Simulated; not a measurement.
The fermium ion Fm3+, 97 electrons, occupied as [Rn] 5f11 (the NIST ground configuration). All-electron calculation, Dirac Kohn-Sham, Wu-Cohen GGA, spin-unpolarised, spherical densities, point nucleus; open shells fill j = l - 1/2 first. Program: a radial shooting solver on a logarithmic mesh with Libxc functionals.

Normalised radial functions P(r) = r R(r) (large component), r in bohr:

r	6d3/2
0.002393	0.0002
0.002786	0.0003
0.003269	0.0005
0.003806	0.0007
0.004431	0.0009
0.005199	0.0014
0.006053	0.0019
0.007103	0.0028
0.008269	0.0039
0.009704	0.0057
0.0113	0.0080
0.01326	0.0115
0.01543	0.0160
0.01811	0.0226
0.02108	0.0309
0.02474	0.0424
0.02881	0.0563
0.03353	0.0732
0.03935	0.0939
0.04581	0.1152
0.05376	0.1369
0.06259	0.1532
0.07345	0.1604
0.0855	0.1521
0.1003	0.1215
0.1168	0.0692
0.1371	-0.0075
0.1596	-0.0910
0.1858	-0.1673
0.218	-0.2161
0.2538	-0.2115
0.2978	-0.1418
0.3467	-0.0213
0.4069	0.1328
0.4737	0.2628
0.5559	0.3350
0.6471	0.3121
0.7594	0.1878
0.8841	-0.0023
1.037	-0.2360
1.208	-0.4475
1.406	-0.6154
1.65	-0.7228
1.921	-0.7503
2.254	-0.7038
2.624	-0.6039
3.08	-0.4689
3.585	-0.3334
4.207	-0.2045
4.898	-0.1117
5.748	-0.0501
6.691	-0.0195
7.852	-0.0058
9.141	-0.0014

6d3/2 (empty): eigenvalue -24.138 eV, 3 radial nodes at r = 0.135, 0.355, 0.883 bohr, <r> = 2.25 bohr, 90 % of the charge inside 3.34 bohr.

Run time: the run behind this took 0.3 s (wall time) on one thread (processor not recorded).
